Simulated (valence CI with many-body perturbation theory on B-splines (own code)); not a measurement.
## Bk XVII: calculated level list

Method: valence CI with perturbative core correlation (CI+MBPT): three valence electrons over a frozen Dirac-Fock core [Xe] 4f14 5d10, radial functions for each j: 8 s, 8 p, 9 d, 9 f, 6 g, 3 h, 2 i, with the one-electron correlation potential Σ1 (screened to all orders), the two-electron term Σ2, the three-electron term Σ3, Breit, model QED; selected single and double excitations, second order for the rest (own B-spline code, finite nucleus).

No measured levels were compared; by estimate terms of the open shell hold to a few per cent of their energy, and close levels can change places; configurations with another count of f electrons can be misplaced by thousands of cm⁻¹. Core correlation moves these levels by up to 16000 cm⁻¹, and in measured spectra 5 to 20 % of such shifts remained as error; rates that hang on mixing are uncertain with them. The lowest computed level is not the ground level that NIST lists (2F°5/2, for many ions itself from theory).

Levels 46 to 71 of 71, with energies above the lowest level, (6s^2 6p1/2) J=1/2. "Leading %" is the weight of the configuration and term that name the level; weights of strongly mixed levels are sums over their largest components and can fall short. In the jj column 3d3/2^4 stands for four electrons in 3d with j = 3/2. Lifetimes count E1, E2, E3, M1 and M2 decay at the calculated energies, and are blank where another channel may lead or the interval is too uncertain; long ones can be off by a factor of two.

| No. | Configuration | Term | J | E (cm⁻¹) | Leading % | Second component | Lifetime | Leading jj |
| --- | --- | --- | --- | --- | --- | --- | --- | --- |
| 46 | 5f 6s 6p | 2F | 7/2 | 435070 | 42 | 30 % 5f 6s 6p 4D | 541 ps | 5f7/2 6s 6p3/2 (98 %) |
| 47 | 5f 6s 6p | 2F | 5/2 | 436920 | 53 | 32 % 5f 6s 6p 4D | 32.0 ps | 5f7/2 6s 6p3/2 (57 %) |
| 48 | 6s 6p2 | 2D | 3/2 | 438830 | 34 | 19 % 5f 6s 6p 4D | 26.2 ps | 6s 6p1/2 6p3/2 (52 %) |
| 49 | 5f 6s 6p | 2G | 9/2 | 440220 | 71 | 28 % 5f 6s 6p 4F | 964 ps | 5f7/2 6s 6p3/2 (68 %) |
| 50 | 6s 6p2 | 2P | 1/2 | 450210 | 71 | 26 % 6s 6p2 4P | 11.2 ps | 6s 6p1/2 6p3/2 (96 %) |
| 51 | 5f 6s 6p | 2G | 7/2 | 452480 | 69 | 13 % 5f 6s 6p 2F | 14.3 ps | 5f5/2 6s 6p3/2 (95 %) |
| 52 | 5f 6s 6p | 2F | 5/2 | 452500 | 52 | 37 % 5f 6s 6p 2D | 24.7 ps | 5f5/2 6s 6p3/2 (56 %) |
| 53 | 5f2 6p | 4I° | 9/2 | 455500 | 55 | 29 % 5f2 6p 2H° | 175 ps | 5f5/2^2 6p1/2 (90 %) |
| 54 | 5f 6s 6p | 2D | 3/2 | 457810 | 42 | 20 % 6s 6p2 2D | 23.4 ps | 5f5/2 6s 6p3/2 (55 %) |
| 55 | 5f2 6p | 4G° | 5/2 | 461740 | 27 | 13 % 5f2 6p 2F° | 111 ps | 5f5/2^2 6p1/2 (53 %) |
| 56 | 5f 6s 6p | 2D | 3/2 | 462930 | 86 | 7 % 6s 6p2 2D | 28.8 ps | 5f7/2 6s 6p3/2 (54 %) |
| 57 | 5f 6s 6p | 2F | 7/2 | 465800 | 63 | 22 % 5f 6s 6p 2G | 14.6 ps | 5f7/2 6s 6p3/2 (95 %) |
| 58 | 5f2 6p | 2D° | 3/2 | 467140 | 23 | 22 % 5f2 6p 4F° | 240 ps | 5f5/2^2 6p1/2 (62 %) |
| 59 | 5f3 | 4I° | 9/2 | 467140 | 64 | 20 % 5f3 2H° | 1.25 ns | 5f5/2^3 (80 %) |
| 60 | 5f2 6p | 2G° | 7/2 | 469490 | 38 | 38 % 5f2 6p 4H° | 138 ps | 5f5/2^2 6p1/2 (95 %) |
| 61 | 5f 6s 6p | 2G | 9/2 | 470280 | 84 | 10 % 5f 6s 6p 4G | 14.4 ps | 5f7/2 6s 6p3/2 (97 %) |
| 62 | 5f 6s 6p | 2D | 5/2 | 475860 | 78 | 8 % 5f 6s 6p 4D | 15.7 ps | 5f7/2 6s 6p3/2 (94 %) |
| 63 | 5f2 6p | 4G° | 5/2 | 476250 | 36 | 12 % 5f 6p2 4G° | 101 ps | 5f5/2 6p1/2^2 (38 %) |
| 64 | 5f2 6p | 4I° | 11/2 | 476920 | 35 | 27 % 5f3 4I° | 235 ps | 5f5/2 5f7/2 6p1/2 (66 %) |
| 65 | 5f2 6p | 2G° | 9/2 | 480140 | 24 | 24 % 5f2 6p 4H° | 161 ps | 5f5/2 5f7/2 6p1/2 (92 %) |
| 66 | 5f2 6p | 4G° | 7/2 | 480490 | 29 | 16 % 5f2 6p 4F° | 156 ps | 5f5/2 5f7/2 6p1/2 (85 %) |
| 67 | 5f3 | 4I° | 11/2 | 482990 | 65 | 16 % 5f2 6p 4I° | 461 ps | 5f5/2^2 5f7/2 (64 %) |
| 68 | 5f2 6p | 4F° | 5/2 | 483830 | 25 | 21 % 5f2 6p 4D° | 162 ps | 5f5/2 5f7/2 6p1/2 (70 %) |
| 69 | 5f3 | 4I° | 9/2 | 484630 | 16 | 13 % 5f2 6p 4G° | 257 ps | 5f5/2 5f7/2 6p1/2 (55 %) |
| 70 | 5f3 | 4S° | 3/2 | 485430 | 26 | 23 % 5f3 2P° | 352 ps | 5f5/2 5f7/2 6p1/2 (41 %) |
| 71 | 5f2 6p | 4G° | 7/2 | 485670 | 18 | 9 % 5f2 6p 2F° | 114 ps | 5f5/2 5f7/2 6p1/2 (55 %) |

Where two levels of one J and parity lie close, their mixing, g and order are uncertain.

Time and hardware: the run behind this took 3.8 min of wall time on one thread of Arm Neoverse V1. The host was shared with other jobs.
